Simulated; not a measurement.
Reaction (formal exchange of groups at a C–O bond): `CCOB(Cl)Cl` + `O=CO` → `CCC(=O)O` + `OB(Cl)Cl`

Gas-phase electronic energies from the program, PBE0-D4/def2-TZVP geometries. CBS: MP2 limit from def2 TZ/QZ plus the TZ coupled-cluster correction, frozen cores. This one scheme is used for every species. Functionals use def2-TZVPP. HSE06 is defined as in plane-wave codes. Each species was taken in one conformer, which may not be the lowest.

| level | ΔE (kJ/mol) |
| --- | --- |
| PBE-D4 | -63.4 |
| PBE0-D4 | -68.1 |
| BHLYP-D4 | -63.3 |
| ωB97M-V | -67.4 |
| r2SCANh | -70.2 |
| HSE06 | -70.0 |
| BHLYP | -66.2 |
| CCSD/def2-TZVPP | -66.3 |

**Question.** What does CCSD(T)/CBS give? (An estimate is asked.)

**Answer.** The calculation gave: -66.9 kJ/mol. The listed levels differ from it by 3.5, -1.2, 3.6, -0.5, -3.3, -3.1, 0.7, 0.6 kJ/mol.

Largest T1 diagnostic among the species: 0.016.

Leaving LDA and LC-ωPBE aside and taking each functional with its dispersion term where it has one, the values, not all of them listed here, spread over 15.9 kJ/mol, from r2SCAN0-D4 to BLYP-D4. LDA lies −3.9 kJ/mol from PBE without D4. At CCSD(T), def2-SVP lies +5.1 kJ/mol from the extrapolated value and def2-TZVPP +1.8 kJ/mol. From PBE to PBE0 (25 % exact exchange), in def2-TZVPP and without D4, ΔE moves by −4.7 kJ/mol.

CCSD(T)/CBS has its own doubt, a few kJ/mol and more with outer-core shells, so smaller differences from it don't rank the levels.

Wall-clock times of runs on species here (5 to 11 atoms): BLYP-D4/def2-TZVPP single point (4 runs), 1.2 to 11 s each on 2 to 4 threads; CCSD(T)/def2-TZVPP single point (4 runs), 4.5 s to 2.2 min each on 2 to 4 threads, plus one NVIDIA H100 GPU for 2 of the runs. They ran on various AMD EPYC and Arm Neoverse processors (where recorded). Some hosts and some GPUs were shared with other jobs. The program was a development build.
